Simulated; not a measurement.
Th3+, configuration [Rn] 5f1. Calculated with a radial shooting solver on a logarithmic mesh with Libxc functionals: Dirac Kohn-Sham, PBE, spin-unpolarised, spherical densities, finite nucleus; open shells fill j = l - 1/2 first; Fermi nuclear charge, rms radius 5.7848 fm.

Radial electron density D(r) = 4 pi r^2 rho(r):

r (bohr)  D(r) (e/bohr)
0.00163           38.19
0.001898          45.80
0.002209          54.48
0.002572          64.21
0.002994          74.86
0.003485          86.20
0.004057          97.84
0.004724          109.3
0.005499          119.7
0.006453          128.9
0.007512          135.0
0.008746          137.8
0.01018           137.3
0.01185           133.7
0.0138            128.4
0.01606           123.4
0.0187            121.2
0.02177           124.2
0.02534           133.2
0.0295            147.1
0.03462           162.4
0.04031           172.0
0.04693           171.9
0.05463           162.2
0.0636            148.3
0.07404           139.6
0.08619           143.1
0.1003            156.2
0.1168            166.8
0.136             161.4
0.1596            137.1
0.1858            111.3
0.2163            101.1
0.2518            108.9
0.2931            118.7
0.3412            112.5
0.3972            88.93
0.4625            61.97
0.5384            44.74
0.6268            38.15
0.7296            34.72
0.8562            28.55
0.9968            21.00
1.16              14.84
1.351             11.13
1.573             8.813
1.831             6.639
2.131             4.343
2.481             2.349
2.889             1.026
3.363            0.3573
3.946           0.08979
4.594           0.01822
5.348          0.002794
6.226         0.0003306

D(r) has 4 maxima, at r = 0.00918, 0.0433, 0.121, 0.303 bohr, and minima at 0.0187, 0.0771, 0.216 bohr, inside which lie 2.07, 10.97, 30.17 electrons.

Cost: the run behind this took 0.23 s of wall time on one thread (processor not recorded).
